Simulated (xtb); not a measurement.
C$_{5}$H$_{5}$Tl, triplet, at the geometry of the source list (GFN-xTB shapes and energies of metal compounds can be far from the true ones) (a higher spin typed on purpose: for a closed-shell molecule this is an excited state).

Here is a job for xtb.
```
$ xtb mol.xyz --gfn 2 --uhf 2 --alpb ch2cl2 --json

# file mol.xyz
11

Tl     1.53740000     0.15470000    -1.58260000
C      0.38200000    -1.04520000     0.47540000
C     -0.63260000    -0.90450000    -0.49570000
C     -0.91450000     0.47210000    -0.63620000
C     -0.07470000     1.18170000     0.24900000
C      0.72630000     0.24360000     0.93660000
H      0.71050000    -1.97410000     0.90830000
H     -1.20550000    -1.70820000    -0.92630000
H     -1.73780000     0.88990000    -1.18940000
H     -0.15210000     2.22960000     0.48190000
H      1.36110000     0.46030000     1.77900000
```

**Question.** What is the computed dipole moment (GFN2-xTB with ALPB(ch2cl2) run with xtb)?

**Answer.** 4.41 D

**Question.** Predict the partial charges in atom order from GFN2-xTB with ALPB(ch2cl2).

**Answer.** Tl1 0.41, C2 -0.08, C3 -0.08, C4 -0.08, C5 -0.08, C6 -0.08, H7 0.00, H8 0.00, H9 0.00, H10 0.00, H11 0.00

**Question.** Give the total energy at the level GFN2-xTB with ALPB(ch2cl2).

**Answer.** -14.642140 Ha
